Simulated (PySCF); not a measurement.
## Trend along the halogens: MO molecules

CCSD(T) with triple-zeta basis sets in PySCF, for the lowest determinant that a PBE0 search found; no spin–orbit coupling. De refers to high-spin ground-configuration atoms.

| M | basis | reference, frozen orbitals | state (unpaired electrons) | Re (Å) | ωe (cm⁻¹) | De (eV) |
| --- | --- | --- | --- | --- | --- | --- |
| F | x2c-TZVPPall | UHF, 2 | doublet (π ↑) | 1.356 | 1089 | 2.05 |
| I | def2-TZVPP | UHF, 5 | doublet (π ↑) | 1.882 | 666 | 2.23 |
| At | def2-TZVPP | UHF, 5 | doublet (π ↑) | 1.990 | 610 | 2.02 |

The shortest bond is that of OF (1.356 Å), the longest that of AtO (1.990 Å).

The rows differ in basis set, which adds steps of its own.

Down a group the atoms grow and get heavier, so bonds lengthen and wavenumbers fall; this series shows no clear exception.

Correlated steps freeze the inner cores (2 to 5 orbitals); shallow outer-core shells are correlated. Spin–orbit coupling is left out, which matters for elements this heavy, above all for dissociation energies. The CCSD T1 diagnostic is raised in AtO, IO, a sign that a single reference may not be enough there. States were picked by a PBE0 search and need not be the measured ground states.
